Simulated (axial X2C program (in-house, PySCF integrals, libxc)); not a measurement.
## Spin–orbit effects down a group: molecules with B (ions), HF

All values come from calculations with an in-house relativistic program for diatomic molecules, spin-free (one-electron X2C) or two-component (2c: spin–orbit coupling with atomic mean-field Coulomb and Gaunt terms, which also bring small scalar terms), in Dyall basis sets with cores contracted in-house; open shells are unrestricted.

Basis sets: B dyall-v3z, Cs dyall-cv3z, Fr dyall-cv3z, H dyall-v3z, K dyall-v3z, Li dyall-cv3z, Na dyall-cv3z, Rb dyall-cv3z.

```json
{"molecule": "BH⁺", "spin-free state": "M_S = 1/2, Λ = 0", "Re (Å)": "1.186", "ωe (cm⁻¹)": "2718.8", "De (eV)": "2.31", "2c state": "Ω = 1/2", "Re 2c (Å)": "1.186", "ωe 2c (cm⁻¹)": "2718.7", "De 2c (eV)": "2.31"}
{"molecule": "LiB⁺", "spin-free state": "M_S = 1/2, Λ = 0", "Re (Å)": "2.460", "ωe (cm⁻¹)": "353.5", "De (eV)": "0.86", "2c state": "Ω = 1/2", "Re 2c (Å)": "2.460", "ωe 2c (cm⁻¹)": "353.5", "De 2c (eV)": "0.86"}
{"molecule": "NaB⁺", "spin-free state": "M_S = 1/2, Λ = 0", "Re (Å)": "2.875", "ωe (cm⁻¹)": "211.4", "De (eV)": "0.55", "2c state": "Ω = 1/2", "Re 2c (Å)": "2.876", "ωe 2c (cm⁻¹)": "211.4", "De 2c (eV)": "0.55"}
{"molecule": "KB⁺", "spin-free state": "M_S = 1/2, Λ = 0", "Re (Å)": "3.437", "ωe (cm⁻¹)": "141.7", "De (eV)": "0.31", "2c state": "Ω = 1/2", "Re 2c (Å)": "3.437", "ωe 2c (cm⁻¹)": "141.6", "De 2c (eV)": "0.31"}
{"molecule": "RbB⁺", "spin-free state": "M_S = 1/2, Λ = 0", "Re (Å)": "3.647", "ωe (cm⁻¹)": "118.6", "De (eV)": "0.26", "2c state": "Ω = 1/2", "Re 2c (Å)": "3.648", "ωe 2c (cm⁻¹)": "118.6", "De 2c (eV)": "0.26"}
{"molecule": "CsB⁺", "spin-free state": "M_S = 1/2, Λ = 0", "Re (Å)": "3.916", "ωe (cm⁻¹)": "100.9", "De (eV)": "0.21", "2c state": "Ω = 1/2", "Re 2c (Å)": "3.916", "ωe 2c (cm⁻¹)": "100.9", "De 2c (eV)": "0.17"}
{"molecule": "FrB⁺", "spin-free state": "M_S = 1/2, Λ = 0", "Re (Å)": "4.003", "ωe (cm⁻¹)": "95.6", "De (eV)": "0.19", "2c state": "Ω = 1/2", "Re 2c (Å)": "3.994", "ωe 2c (cm⁻¹)": "95.6", "De 2c (eV)": "0.20"}
```

Fragments in 2c: B+ + H, B + Li+, Na+ + B, K+ + B, Rb+ + B, Cs+ + B, Fr+ + B. Each entry is the lowest single determinant of a limited PBE0 search at one distance. De goes to single-determinant-based atoms at the same level (for ions the charge split of lowest energy) and is withheld (n/a) where an atom does not fit its ground term or J level. Main or longest-lived isotopes. One determinant is a doubtful description, or other states lie close, for KB⁺, RbB⁺, CsB⁺, FrB⁺; these need not be ground states, and all values refer to the states named. Some light 2c atoms are not at their ground J level, so De misses part of their lowering (0.04 eV or less).

Timing: 14 timed runs behind this (inputs of 2 atoms) needed 0.23 to 33 s of wall time each (median 1.4 s), on one thread of various AMD EPYC, Arm Neoverse and Intel Xeon processors (where recorded). Some hosts were shared, so the times are rough.
